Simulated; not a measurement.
Results of a calculation; reference values are marked as such.
Sb+, configuration [Kr] 4d10 5p2 5d2 (not the ground configuration). Code: a radial shooting solver on a logarithmic mesh with Libxc functionals. Model: Dirac Kohn-Sham, HCTH/407, spin-unpolarised, spherical densities, point nucleus; open shells fill j = l - 1/2 first.

Spin-orbit splittings of the eigenvalues, e(l+1/2) - e(l-1/2), with zeta = 2 splitting/(2l+1) and mean radii in bohr:

| shell | occ. | splitting (eV) | zeta (eV) | <r> j=l-1/2 | <r> j=l+1/2 |
|---|---|---|---|---|---|
| 2p | 6 | 251.8 | 167.9 | 0.1032 | 0.1087 |
| 3p | 6 | 46.58 | 31.06 | 0.3205 | 0.3318 |
| 3d | 10 | 9.711 | 3.884 | 0.3027 | 0.3063 |
| 4p | 6 | 8.636 | 5.757 | 0.8298 | 0.8583 |
| 4d | 10 | 1.281 | 0.5122 | 1.004 | 1.016 |
| 5p | 2 | 0.9178 | 0.6118 | 2.412 | 2.498 |
| 5d | 2 | 0.06658 | 0.02663 | 3.974 | 4.013 |

The calculation behind this took 0.18 s of wall time on one thread of AMD EPYC 7R43. The host was shared with other jobs.
